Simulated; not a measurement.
The thorium ion Th80+, configuration [Ne] (the NIST ground configuration). Method: non-relativistic Kohn-Sham, TPSS, spin-polarised, spherical densities, point nucleus; meta-GGA in the generalised Kohn-Sham scheme; relativity is left out, which matters for an element this heavy; computed with a radial shooting solver on a logarithmic mesh with Libxc functionals. Some entries of the table are withheld. Estimate them.

| orbital | occ. | eigenvalue (hartree) | <r> (bohr) | <1/r> (bohr^-1) |
|---|---|---|---|---|
| 1s | 2 | (1) | (2) | 89.50 |
| 2s | 2 | -878.8166 | 0.06925 | 21.55 |
| 2p | 6 | -862.5027 | (3) | 21.52 |

Answer. 
(1) 1s eigenvalue (hartree): -3815.997
(2) 1s <r> (bohr): 0.01679
(3) 2p <r> (bohr): 0.05836

Time and hardware: the run behind this took 0.05 s on one thread (processor not recorded).
